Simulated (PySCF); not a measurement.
Structure and vertical S1–T1 gap

The calculation used TDA B3LYP/def2-SVP excited states, vertical, gas phase (PySCF). Geometry: GFN2-xTB.

Each molecule in one low-energy conformer. The parent is c1ccc2cc3cc4ccccc4cc3cc2c1.

Task: How does the vertical S1–T1 gap change along this series?
- c1ccc2cc3cc4ccccc4cc3cc2c1 (base)
- Fc1cccc2cc3cc4ccccc4cc3cc12 (H replaced by F)
- Cc1ccc2cc3cc4ccccc4cc3cc2c1 (H replaced by CH3)
- O=Cc1c2ccccc2cc2cc3ccccc3cc12 (H replaced by CHO)

Result: 
```
                     molecule  S1 (eV)    S1 from  f(S1)  T1 (eV)    T1 from  S1 − T1 (eV)  S0–T1 spin-orbit coupling (cm⁻¹)  S1–T1 spin-orbit coupling (cm⁻¹)
   c1ccc2cc3cc4ccccc4cc3cc2c1     2.72  HOMO→LUMO  0.091     1.42  HOMO→LUMO          1.30                              0.00                              0.00
  Fc1cccc2cc3cc4ccccc4cc3cc12     2.70  HOMO→LUMO  0.092     1.42  HOMO→LUMO          1.29                              0.01                              0.00
  Cc1ccc2cc3cc4ccccc4cc3cc2c1     2.72  HOMO→LUMO  0.087     1.44  HOMO→LUMO          1.28                              0.01                              0.01
O=Cc1c2ccccc2cc2cc3ccccc3cc12     2.49  HOMO→LUMO  0.111     1.29  HOMO→LUMO          1.20                              0.61                              0.77
```
The vertical S1–T1 gap is lowest for O=Cc1c2ccccc2cc2cc3ccccc3cc12 and highest for c1ccc2cc3cc4ccccc4cc3cc2c1.

Run times: 4 timed runs behind this (inputs of 30 to 33 atoms) needed 2.7 to 4.8 min of wall time each, on one thread of Arm Neoverse V1 or Arm Neoverse V2. The hosts were shared with other jobs, which can slow a run.
